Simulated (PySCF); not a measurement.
Zn(SH) (HSZn), SMILES [SH][Zn+], charge +1. Atoms are numbered in the order given.

```xyz
3

Zn     0.0018     0.7873     0.0000
S     -0.0827    -1.3838     0.0000
H      1.2672    -1.4786     0.0000
```
Charge +1, spin multiplicity 1.

Coordinates come from a B3LYP-D3(BJ)/def2-TZVP optimisation. The multiplicity is an assumed one; other spin states were not compared. The isomer is the one that the SMILES or the coordinates give; other isomers of the formula were not compared.

These are r2SCAN/def2-TZVPD in PySCF values and carry that method's errors.

Atomic charges (e):

| atom | IAO | meta-Löwdin |
|---|---|---|
| Zn1 | 1.24 | ___ |
| S2 | -0.40 | ___ |
| H3 | 0.15 | ___ |

Q: Fill in the missing entries. (The exact figures need the calculation; the answer reports its results.)

A: 
- Zn1, meta-Löwdin: 1.17
- S2, meta-Löwdin: -0.32
- H3, meta-Löwdin: 0.15
